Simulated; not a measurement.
Consider the substitution at a C–C bond: `C#CC(=O)OC` + H₂Te → `C#C[TeH]` + `COC=O`.

Gas-phase electronic energies from the program, PBE0-D4/def2-TZVP geometries. CBS: MP2 limit from def2 TZ/QZ plus the TZ coupled-cluster correction, frozen cores. Elements past krypton have def2 core potentials. For Te outer-core shells are correlated without core-valence functions, which leaves a few kJ/mol of doubt a bond. Each species was taken in one conformer, which may not be the lowest.

```json
{"species": "`C#CC(=O)OC`", "HF/def2-SVP energy (Eh)": "-303.22432"}
{"species": "H₂Te", "HF/def2-SVP energy (Eh)": "-268.14024"}
{"species": "`C#C[TeH]`", "HF/def2-SVP energy (Eh)": "-343.74222"}
{"species": "`COC=O`", "HF/def2-SVP energy (Eh)": "-227.61474"}
```

(1) Work out ΔE.

(2) What do rigid-rotor, harmonic-oscillator terms from PBE0-D4/def2-TZVP frequencies (298.15 K, 1 bar) make of the CCSD(T)/CBS value? (Best estimate.)

Largest T1 diagnostic among the species: 0.016.

Results:

(1) ΔE = (-343.74222) + (-227.61474) − (-303.22432) − (-268.14024) = 0.00760 Eh = +20.0 kJ/mol. CCSD(T)/CBS gives -1.9 kJ/mol.

(2) The program gave: ΔZPE = +9.1 kJ/mol, ΔH = +6.2 kJ/mol, ΔS = 15 J/(mol·K), ΔG = +1.8 kJ/mol.

Leaving LDA and LC-ωPBE aside and taking each functional with its dispersion term where it has one, the values, not all of them listed here, spread over 9.1 kJ/mol, from B2PLYP to B97M-V. LDA lies +11.9 kJ/mol from PBE without D4. At CCSD(T), def2-SVP lies +24.4 kJ/mol from the extrapolated value and def2-TZVPP +2.6 kJ/mol.

Wall-clock times of runs on species here (3 to 10 atoms): LC-wPBE/def2-TZVPP single point (2 runs), 1.2 to 1.8 s each; CCSD(T)/def2-SVP single point (4 runs), 0.25 to 2.8 s each; PBE0-D4/def2-TZVP relaxation (4 runs), 1.4 to 13 s each; PBE0-D4/def2-TZVP vibrational analysis (4 runs), 1.5 to 74 s each. They ran on 2 to 4 threads of Arm Neoverse V1 or Intel Xeon Platinum 8488C (where recorded). Some hosts were shared with other jobs. The program was a development build.
